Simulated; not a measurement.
C₄H₆F₂Sn, SMILES `C=[CH][Sn]([F])([F])[CH]=C`. Total charge 0; spin multiplicity 1. Sn: def2 effective core potential.

Cartesian coordinates in Å:
```
C 1.661 -0.625 -1.346
C 0.744 -1.446 -0.850
Sn -0.476 -0.895 0.773
F -2.099 -1.901 0.611
F 0.236 -1.595 2.410
C -0.904 1.136 1.119
C -0.918 2.026 0.134
H 2.289 -0.915 -2.185
H 1.842 0.368 -0.943
H 0.596 -2.431 -1.283
H -1.110 1.443 2.140
H -1.140 3.074 0.319
H -0.719 1.761 -0.901
```

(1) What are the harmonic wavenumbers in cm⁻¹ at PBE0-D4/def2-TZVP (finite differences of forces, unscaled)? (Estimate.)

(2) Is this a minimum?

(3) Give the ideal-gas thermochemistry at 298.15 K and 1 bar (rigid rotor, harmonic oscillator; point group C2, symmetry number 2).

(4) And at 400, 500, 600, 800 and 1000 K?

(5) Rotational constants (cm⁻¹)?

Results:

(1) The program gave: 34, 69, 82, 116, 131, 162, 179, 267, 297, 482, 489, 540, 564, 620, 624, 1004, 1007, 1010, 1013, 1038, 1040, 1261, 1273, 1438, 1443, 1665, 1665, 3130, 3130, 3177, 3178, 3212, 3213.

(2) Yes, all 33 modes are real.

(3) Zero-point energy 230.6 kJ/mol; H(298) − E = 259.7 kJ/mol; entropy 423.1 J/(mol·K), of which translation 175.6, rotation 115.6, vibration 131.9; G(298) − E = 133.6 kJ/mol. Modes under 100 cm⁻¹ are hindered rotations or soft bends, so the harmonic entropy is rough.

(4) 
```tsv
T (K)	H − E (kJ/mol)	S (J/mol/K)	G − E (kJ/mol)
400	275.6	468.9	88.1
500	293.4	508.5	39.2
600	312.9	544.0	-13.5
800	355.9	605.7	-128.6
1000	402.9	658.0	-255.1
```

(5) 0.05721, 0.05316, 0.03867.

Wall-clock times of runs on this molecule (13 atoms): PBE0-D4/def2-TZVP relaxation, 2 min; PBE0-D4/def2-TZVP vibrational analysis, 12 min. They ran on 4 threads of AMD EPYC 7R43. The hosts were shared, and the program was a development build.
